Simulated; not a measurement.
Species: neutral livermorium. Configuration: [Rn] 5f14 6d10 7s2 7p4 (a chosen configuration; the ground configuration is not known). Calculated with a radial shooting solver on a logarithmic mesh with Libxc functionals: scalar-relativistic Kohn-Sham, LDA (Slater exchange, Perdew-Wang correlation), spin-polarised, spherical densities, finite nucleus; open shells are filled with parallel spins first (spin-orbit coupling, left out, can overturn this in heavy ions); Fermi nuclear charge, rms radius 6.12 fm (estimated from 0.836 A^(1/3) + 0.57 fm).

X-ray form factor f0, the Fourier transform of the density (f0(0) = 116):

| sin(theta)/lambda (1/angstrom) | f0 (electrons) |
|---|---|
| 0.05 | 114.307 |
| 0.1 | 110.040 |
| 0.15 | 104.667 |
| 0.2 | 99.123 |
| 0.25 | 93.758 |
| 0.3 | 88.675 |
| 0.4 | 79.491 |
| 0.5 | 71.647 |
| 0.6 | 65.003 |
| 0.8 | 54.480 |
| 1 | 46.591 |
| 1.25 | 39.325 |
| 1.5 | 34.022 |
| 2 | 26.270 |

Run time: the calculation behind this took 0.41 s (wall time) on one thread (processor not recorded).
